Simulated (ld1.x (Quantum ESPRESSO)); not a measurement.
**Building the TM potential for polonium (PBE, scalar-relativistic).**

ld1.x (Quantum ESPRESSO) 7.5 input, shortened:

```
&input
   title='Po', zed=84., rel=1, dft='PBE', iswitch=3,
   config='[Xe] 4f14 5d10 6s2 6p4 6d-2'
 /
 &inputp
   pseudotype=2, tm=.true., lloc=2,
   nlcc=.true., new_core_ps=.true., rcore=0.75
 /
3
6S  1  0   2.00   0.00  1.40  1.40  0.0
6P  2  1   4.00   0.00  1.70  1.70  0.0
6D  3  2  -2.00   0.40  1.55  1.55  0.0
 &test
   configts(1)='6s2 6p4'
 /
```

All-electron outer shells of the reference configuration (PBE, scalar-relativistic, ld1.x):

```csv
shell,level (eV),outermost node (bohr),outermost maximum (bohr)
5p,-106.19,0.47,0.83
5d,-33.23,0.50,0.99
6s,-16.91,0.96,1.79
6p,-5.62,1.11,2.30
```

(1) Does the generator finish with these settings?

Results:

(1) No. ld1.x (Quantum ESPRESSO) 7.5 stopped with "run_pseudo: Errors in PS-KS equation": the pseudo-atom solver did not find the valence states with the expected number of nodes, which is the usual sign of a ghost state. Before that it printed "Warning: n=1, l=0 expected 0 nodes, found *".

The calculation behind this lasted 0.37 s of wall time on one thread (processor not recorded).
